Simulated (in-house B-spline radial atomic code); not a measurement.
## PBE hybrid excitations of Lr+

Method: PBE hybrid with 0.7 exact exchange. Computed with an all-electron radial atomic-structure program (B-spline basis): linear response of the closed shell [Rn] 5f14 7s2 with the functional's adiabatic kernel; scalar-relativistic (spin-free one-electron X2C), finite nucleus, no spin-orbit coupling, no double excitations, S, P, D and F terms only; shells from n = 5 respond. Only terms of natural parity with L up to 3 were computed.

Spin-orbit coupling is strong here, so these LS terms don't match observed levels.

Command:
```bash
python run_td.py task.json out
```
Settings (radii: box in bohr, nucleus in fm):
```
Z                        103
electrons                102
configuration            [Rn] 5f14 7s2
hamiltonian              x2c
method                   pbeh
box_radius               41.61
exact_exchange_fraction  0.7
rms_radius               5.94651
intervals                73
```

Run time, properties included: 3.3 s on 1 thread of Intel(R) Xeon(R) Platinum 8488C (Sapphire Rapids), on a shared host.

The lowest states, in the order of their Tamm-Dancoff energies; the method's threshold (minus the highest occupied level) is 13.192 eV. Labels give the largest channel, * marks a mixed state, and oscillator strengths are full-response dipole values. Semilocal kernels can invert the small singlet-triplet splittings of Rydberg terms. Energies in eV:

```
     state  full response  Tamm-Dancoff  oscillator strength
7s → 6d 3D          2.300         2.439                    -
7s → 6d 1D              ?             ?                    -
7s → 7p 3P          4.123         4.251                    -
7s → 7p 1P          5.583         5.705                 2.15
7s → 8s 3S          7.942         7.951                    -
7s → 8s 1S              ?             ?                    -
7s → 7d 3D          9.284         9.288                    -
7s → 7d 1D          9.283         9.289                    -
7s → 8p 3P          9.488         9.495                    -
7s → 8p 1P          9.629         9.645               0.0423
7s → 6f 3F         10.355        10.356                    -
7s → 6f 1F         10.376        10.377                    -
7s → 9s 3S         10.480        10.482                    -
7s → 9s 1S         10.562        10.567                    -
```

Task: Where does 7s → 6d 1D lie?

Result: At 3.399 eV in full response, 3.467 eV in Tamm-Dancoff.

Task: Where does 7s → 8s 1S lie?

Result: At 8.291 eV in full response, 8.306 eV in Tamm-Dancoff.

Task: How large is the singlet-triplet splitting of 7s → 6d (D terms) in Tamm-Dancoff?

Result: 1.03 eV, from the unrounded values.

Task: What polarisabilities and dispersion coefficient does the method give?

Result: Dipole 57.9 bohr³, quadrupole 790.1 bohr⁵, C6 624 hartree·bohr⁶ for two such species.
